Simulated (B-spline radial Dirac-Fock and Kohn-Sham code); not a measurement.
Binding energies of Ds³⁹⁺

System: Ds³⁹⁺ in the configuration 1s2 2s2 2p6 3s2 3p6 3d10 4s2 4p6 4d10 4f14 5s2 5p6 5d3 (predicted ground configuration); nuclear rms radius 6.0522 fm (A = 282).

The run's input, task.json:

```json
{"items": [{
  "Z": 110,
  "q": 39,
  "cfg": [[1, 0, 2], [2, 0, 2], [2, 1, 6], [3, 0, 2], [3, 1, 6], [3, 2, 10], [4, 0, 2], [4, 1, 6], [4, 2, 10], [4, 3, 14], [5, 0, 2], [5, 1, 6], [5, 2, 3]],
  "A": 282,
  "rrms": 6.0522,
  "do": ["binding"]
}]}
```

Command: `python xray_run.py task.json out`

Level of theory: Dirac-Fock energy differences between relaxed states, corrected for Breit and QED terms; a B-spline atomic structure program. The model has no electron correlation. Energies are counted from the vacuum level.

All terms are in eV, carry their sign (relaxation lowers the binding energy) and add up to the binding energy; ⟨r⟩ is the mean radius of the orbital in the initial state.

```
subshell  −ε (Koopmans)  relaxation    Breit      QED  binding energy  ⟨r⟩ (bohr)
      1s       184573.5     -107.36  -921.11  -494.46        183050.6       0.010
      2s        38461.2      -55.73  -128.21   -93.17         38184.1       0.042
   2p1/2        37405.2      -63.51  -213.46   -18.04         37110.2       0.033
   2p3/2        27613.3      -52.12   -93.76   -13.86         27453.5       0.046
      3s        11317.5      -25.78   -28.12   -21.13         11242.4       0.110
   3p1/2        10818.6      -27.91   -46.34    -4.65         10739.7       0.102
   3p3/2         8437.3      -22.25   -19.38    -4.13          8391.6       0.125
   3d3/2         7673.1      -26.39   -18.91     1.19          7628.9       0.107
   3d5/2         7258.6      -24.72   -12.81     0.28          7221.3       0.113
      4s         4150.7       -7.43    -7.84    -6.04          4129.4       0.235
   4p1/2         3909.1       -7.83   -12.71    -1.19          3887.4       0.231
   4p3/2         3218.1       -5.54    -4.81    -1.12          3206.6       0.271
   4d3/2         2843.4       -6.19    -4.29     0.37          2833.3       0.262
   4d5/2         2727.7       -5.60    -2.66     0.13          2719.6       0.273
   4f5/2         2242.3       -6.87    -1.32     0.43          2234.5       0.251
   4f7/2         2208.4       -6.54    -0.56     0.31          2201.6       0.256
      5s         1924.8       -1.11    -2.65    -1.97          1919.0       0.449
   5p1/2         1807.8       -1.17    -4.07    -0.37          1802.2       0.453
   5p3/2         1580.6       -0.78    -1.55    -0.36          1577.9       0.515
      5d         1392.4       -0.70    -1.00     0.08          1390.8       0.542
```

For the deepest level, K (1s), the Breit terms make up -0.503 % of the binding energy, QED -0.270 % and orbital relaxation -0.059 %.

Spin-orbit splittings: 2p 9656.7 eV, 3p 2348.1 eV, 3d 407.6 eV, 4p 680.8 eV, 4d 113.8 eV, 4f 32.92 eV, 5p 224.3 eV.

Going to the tabulated ground configuration of the next ion removes an electron from O4,5 (5d), computed at 1390.8 eV. NIST lists 1412 ± 4 eV as the ionisation energy of this species (theoretical), +21.23 eV from the computed value. Where a p, d or f shell is open in either ion the computed value averages over both j values and all terms, while the table refers to the lowest levels; that difference holds spin-orbit splitting (largest in heavy or highly charged ions), term energies where several electrons share open shells, and correlation, and it can reach 10 % or more.
